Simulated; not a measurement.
System: BBr2F, charge 0, singlet. BBr2F (dibromo(fluoro)borane, SMILES B(F)(Br)Br).
B3LYP-D3(BJ)/def2-TZVP minimum from the program:
```
B
F 1 1.3109
Br 1 1.9120 2 119.04
Br 1 1.9120 2 119.04 3 -180.00
```
Charge 0, spin multiplicity 1.

Atomisation energy term by term, kcal/mol (programs: the program). Open shells are spin-unrestricted; no spin-orbit coupling. Cores are frozen in correlated methods (noble-gas shells, and filled d and f shells in the p block). No relativity. CBS(X,Y): correlation extrapolated as X^-3, Hartree-Fock from the larger set (Q,5: extrapolated as (X+1)exp(-9√X)). A bracket is a step between two methods taken in the basis named. Where a partner has so few electrons that a lower coupled-cluster level is exact, that level stands in. Spin-orbit terms, left out, reach several kcal/mol for Br and I, and more for heavier atoms.

| term | basis | kcal/mol |
|---|---|---|
| Hartree-Fock | CBS(cc-pVQZ,cc-pV5Z) | 251.94 |
| CCSD correlation | CBS(cc-pVQZ,cc-pV5Z) | 76.55 |
| (T) | CBS(cc-pVQZ,cc-pV5Z) | 9.35 |
| CCSDT(Q) - CCSD(T) | cc-pVDZ | 0.38 |
| minus zero-point energy | B3LYP-D3(BJ)/def2-TZVP, harmonic | -5.02 |
| sum: D0 |  | 333.2 |
